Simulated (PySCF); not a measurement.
CH₆BNO₂, SMILES B(OC)(N)O. Atoms are numbered in the order given.

```xyz
11

B     -0.0593    -0.5213     0.0000
O     -0.8560    -1.6359     0.0000
H     -0.3597    -2.4564     0.0000
O     -0.7316     0.6714     0.0000
C     -0.0592     1.8890     0.0000
H      0.5790     2.0175    -0.8953
H     -0.7988     2.7035     0.0000
H      0.5790     2.0175     0.8953
N      1.3601    -0.5835     0.0000
H      1.9477     0.2371     0.0000
H      1.8847    -1.4455     0.0000
```
Charge 0, spin multiplicity 1.

The structure is a stationary point at PBE0-D3(BJ)/def2-SVP. One conformer was computed; it need not be the lowest.

Level of theory: PySCF with PBE/def2-TZVP.

Atomic charges (e):

```csv
atom,IAO,meta-Löwdin,Mulliken
B1,[?],0.41,0.30
O2,-0.55,-0.52,-0.39
H3,[?],0.34,0.29
O4,-0.39,-0.37,-0.25
C5,[?],-0.13,-0.24
H6,0.12,0.10,0.11
H7,0.16,0.13,0.13
H8,0.12,0.10,0.11
N9,-0.64,-0.52,-0.51
H10,[?],0.24,0.22
H11,[?],0.23,0.21
```

Task: Some entries are withheld; supply them. (Estimate from the structure and the level; the computed values follow.)

Result: 
- B1, IAO: 0.49
- H3, IAO: 0.36
- C5, IAO: -0.21
- H10, IAO: 0.27
- H11, IAO: 0.27

Computed Mayer and Wiberg (Löwdin basis) orders of the bonds:
```tsv
bond	Mayer	Wiberg
B1–O2	1.33	1.95
O2–H3	0.89	0.96
B1–O4	1.25	1.78
O4–C5	0.99	1.48
C5–H6	0.96	0.93
C5–H7	0.97	0.93
C5–H8	0.96	0.93
B1–N9	1.23	1.75
N9–H10	0.92	0.90
N9–H11	0.93	0.91
```
